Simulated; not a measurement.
Db II, 104 electrons, occupied as [Rn] 5f14 6d2 7s1 7d1 (not the ground configuration).

All-electron calculation, Dirac Kohn-Sham, LDA (Slater exchange, Perdew-Wang correlation), spin-unpolarised, spherical densities, finite nucleus; open shells fill j = l - 1/2 first; Fermi nuclear charge, rms radius 5.96 fm (estimated from 0.836 A^(1/3) + 0.57 fm). Program: a radial shooting solver on a logarithmic mesh with Libxc functionals.

Energy parts (hartree):
part                        energy
total                  -39699.5198
kinetic                 53072.5967
electron-nucleus      -106603.0086
Hartree                 14428.4592
exchange-correlation     -597.5671

Orbitals (lengths in bohr, moments of r in powers of bohr):
orbital  occ.  eigenvalue (hartree)   <1/r>       <r^4>
1s1/2       2             -5915.677   159.0   9.365e-08
2s1/2       2             -1165.963   41.64  0.00001176
2p1/2       2             -1132.476   41.88   6.352e-06
2p3/2       4             -854.5261   26.61  0.00001576
3s1/2       2             -306.6445   14.84   0.0004192
3p1/2       2             -290.6325   14.81   0.0003438
3p3/2       4             -224.4359   10.74   0.0006630
3d3/2       4             -199.1982   10.65   0.0004049
3d5/2       6             -187.0038   9.960   0.0004823
4s1/2       2             -84.34933   6.355    0.008022
4p1/2       2             -76.71515   6.263    0.007853
4p3/2       4             -58.34810   4.869     0.01395
4d3/2       4             -46.33451   4.701     0.01358
4d5/2       6             -43.17886   4.457     0.01571
4f5/2       6             -27.34117   4.232     0.01375
4f7/2       8             -26.43969   4.141     0.01472
5s1/2       2             -20.57121   2.917      0.1238
5p1/2       2             -17.29571   2.809      0.1392
5p3/2       4             -12.30025   2.266      0.2511
5d3/2       4              -7.51199   2.051      0.3638
5d5/2       6              -6.78456   1.949      0.4296
6s1/2       2              -3.52511   1.229       2.739
6p1/2       2              -2.48215   1.109       4.098
6p3/2       4              -1.64136  0.8756       9.093
5f5/2       6              -1.37944   1.486       1.685
5f7/2       8              -1.25649   1.442       1.936
7s1/2       1              -0.60511  0.4522       114.1
6d3/2       2              -0.55666  0.6016       46.48
6d5/2       0              -0.50296  0.5620       60.07
7d3/2       1              -0.14212  0.1895        3465
7d5/2       0              -0.13661  0.1836        3938

The highest occupied level is 7d3/2 at -3.867 eV. The configuration is held as typed, so some empty levels lie below it. Summed over all electrons, <r^2> = 108.9 bohr^2, which gives a Langevin (diamagnetic) susceptibility term of -86.3 x 10^-6 cm^3/mol. The electron density at the nucleus is 1.869e+07 e/bohr^3.

Timing: the run behind this needed 0.23 s (wall time) on one thread (processor not recorded).
